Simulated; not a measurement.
Ti+, configuration [Ar] 3d2 4f1 (not the ground configuration). Method: non-relativistic Kohn-Sham, BLYP, spin-polarised, spherical densities, point nucleus; open shells are filled with parallel spins first; computed with a radial shooting solver on a logarithmic mesh with Libxc functionals.

Radial electron density D(r) = 4 pi r^2 rho(r):

```
   r/bohr * D(r) (the largest magnitude, 27.9, reaches the edge; | marks zero)
  0.01178 |              *
  0.01372 |                 *
  0.01584 |                     *
  0.01844 |                          *
  0.02147 |                               *
  0.02479 |                                    *
  0.02886 |                                         *
  0.03333 |                                             *
   0.0388 |                                                *
  0.04517 |                                                  *
  0.05217 |                                                  *
  0.06074 |                                                *
  0.07071 |                                             *
  0.08166 |                                          *
  0.09506 |                                       *
   0.1107 |                                     *
   0.1278 |                                       *
   0.1488 |                                           *
   0.1718 |                                                *
      0.2 |                                                     *
   0.2329 |                                                      *
    0.269 |                                                   *
   0.3131 |                                           *
   0.3645 |                                 *
    0.421 |                        *
   0.4901 |                 *
    0.566 |               *
   0.6589 |                *
    0.767 |                  *
   0.8858 |                   *
    1.031 |                  *
    1.201 |              *
    1.387 |          *
    1.614 |      *
    1.879 |   *
     2.17 | *
    2.526 |*
    2.918 *
    3.397 *
    3.954 *
    4.567 *
    5.316 *
    6.189 *
    7.148 *
    8.321 *
    9.687 *
    11.19 *
    13.02 *
    15.04 *
    17.51 *
    20.38 *
```

D(r) has 4 maxima, at r = 0.0485, 0.227, 0.879, 7.74 bohr, and minima at 0.110, 0.571, 4.32 bohr, inside which lie 2.14, 10.44, 20.03 electrons.

Timing: the calculation behind this took 0.22 s on one thread (processor not recorded).
